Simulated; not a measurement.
Geometry (Å), basis aug-cc-pV(D+d)Z:
```xyz
3

S      0.00000     0.00000    -1.55271
C      0.00000     0.00000     0.00000
S      0.00000     0.00000     1.55271
```

Output of a run of the program:

```
Functional definition: HF
integrals: 0.09 GiB planned
862 factors; integrals over basis functions are off by at most 1.0e-3 eV
mean field: 0.25 GiB planned
mean field evaluation 1: about -22664.8931 eV, gradient 1.1e1 eV
mean field evaluation 2: about -22664.9177 eV, gradient 1.1e1 eV
mean field evaluation 4: about -22665.4342 eV, gradient 3.3e0 eV
mean field evaluation 8: about -22665.4627 eV, gradient 2.8e-4 eV
mean field evaluation 16: about -22665.4620 eV, gradient 4.9e-1 eV
mean field -22665.46273184 eV, -832.9403921927 hartree, gradient 3.0e-6 eV, S^2 0.000000; 0 other end points of the search recorded, 0 dependent functions left out
11 core orbitals not correlated
reference -22665.46273184 eV, -832.9403921927 hartree; 8, 8 occupied and 68, 68 virtual orbitals, 862 factors
densities: 0.32 GiB planned
second order -11.29115838 eV of doubles, -0.00000000 eV of singles
coupled cluster: 0.23 GiB planned
cycle   1  -11.12425391 eV  change    1.7e-1 eV  update   1.2e-1
cycle   2  -11.54137156 eV  change   -4.2e-1 eV  update   4.2e-2
cycle   3  -11.64890501 eV  change   -1.1e-1 eV  update   1.9e-2
cycle   4  -11.63939934 eV  change    9.5e-3 eV  update   5.1e-3
cycle   5  -11.63914761 eV  change    2.5e-4 eV  update   1.9e-3
cycle   6  -11.63831836 eV  change    8.3e-4 eV  update   3.5e-4
cycle   7  -11.63822029 eV  change    9.8e-5 eV  update   1.0e-4
cycle   8  -11.63823931 eV  change   -1.9e-5 eV  update   3.0e-5
cycle   9  -11.63823433 eV  change    5.0e-6 eV  update   8.0e-6
cycle  10  -11.63822955 eV  change    4.8e-6 eV  update   2.3e-6
coupled cluster: 0.24 GiB planned
perturbative correction -0.71935564 eV, -0.0264358322 hartree
the calculation of the forces begins
Total energy: -22677.82031703 eV, -833.3945250722 hartree
Atom 0 at    -0.000000    -0.000000    -1.552708 Å, force     0.000000    -0.000000    -1.317594 eV/Å
Atom 1 at     0.000000     0.000000     0.000000 Å, force     0.000000     0.000000    -0.000000 eV/Å
Atom 2 at     0.000000     0.000000     1.552708 Å, force    -0.000000    -0.000000     1.317594 eV/Å
Dipole moment:     0.000000     0.000000    -0.000000 e Å
```

### Question
Write an input that produces this run.

### Answer
One answer among several that fit: 
Input:
```yaml
crystal:
  periodic: [false, false, false]
  atoms:
    - {symbol: S, position_ang: [-0.00000000, -0.00000000, -1.55270754]}
    - {symbol: C, position_ang: [0.00000000, 0.00000000, 0.00000000]}
    - {symbol: S, position_ang: [0.00000000, 0.00000000, 1.55270754]}
basis:
  gaussian:
    orbitals: aug-cc-pV_D+d_Z.json
magnetization: {spin_polarized: false}
correlation: {method: ccsd_t, electrons: outside_noble_gas}
output: {forces: true}
```
A basis named .json is the Basis Set Exchange file of that set.
